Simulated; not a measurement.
C2H6N, charge -1, singlet, at a GFN2-xTB geometry (a gas-phase anion, which may not be bound at this level); MP2/6-31G run with an electronic-structure code.

A correct input:

Here is a job for the program.
Input:
```yaml
crystal:
  periodic: [false, false, false]
  atoms:
    - {symbol: C, position_ang: [-0.00450711, -0.16012117, 1.14423294]}
    - {symbol: N, position_ang: [0.05359214, 0.63577940, -0.00002007]}
    - {symbol: C, position_ang: [-0.02236646, -0.15868797, -1.14422288]}
    - {symbol: H, position_ang: [0.82977693, -0.94369191, 1.23989698]}
    - {symbol: H, position_ang: [0.05529176, 0.46516035, 2.04681331]}
    - {symbol: H, position_ang: [-0.95658511, -0.79311257, 1.25393224]}
    - {symbol: H, position_ang: [0.81031525, -0.94213013, -1.25387748]}
    - {symbol: H, position_ang: [0.02334443, 0.46772410, -2.04684276]}
    - {symbol: H, position_ang: [-0.97604679, -0.79155078, -1.23984221]}
basis:
  gaussian:
    orbitals: 6-31G
total_charge: -1
magnetization: {spin_polarized: false}
correlation: {method: mp2}
```

It converges to -133.79608 Eh.

Edit:
```diff
-    - {symbol: H, position_ang: [0.81031525, -0.94213013, -1.25387748]}
+    - {symbol: H, position_ang: [0.22743805, -0.39372062, -1.17711926]}
```

Task: What does the program do after this edit?

Result: Two atoms were placed far too close. The run ends without an error, but with the wrong result: -131.15746 Eh against -133.79608 Eh for the correct input (2.64 Eh).

Edit:
```diff
 crystal:
-  periodic: [false, false, false]
   atoms:
```

Task: What happens when this is run?

Result: periodic was left out. The program stops before any SCF cycle: `Error: YAML parse error: error: line 2 column 3: crystal: missing field 'lattice' (a structure is typed as 'lattice' and 'atoms', a molecule's as 'atoms' in Å alone, or read from a run's directory, 'checkpoint')`.

Edit:
```diff
     orbitals: 6-31G
-total_charge: -1
-magnetization: {spin_polarized: false}
 correlation: {method: mp2}
```

Task: Predict the outcome of the edited job.

Result: The charge was typed as 0. The run ends without an error, but with the wrong result: -133.81628 Eh against -133.79608 Eh for the correct input (-12.67 kcal/mol). Signs: <S^2> 0.75 in place of 0.00.
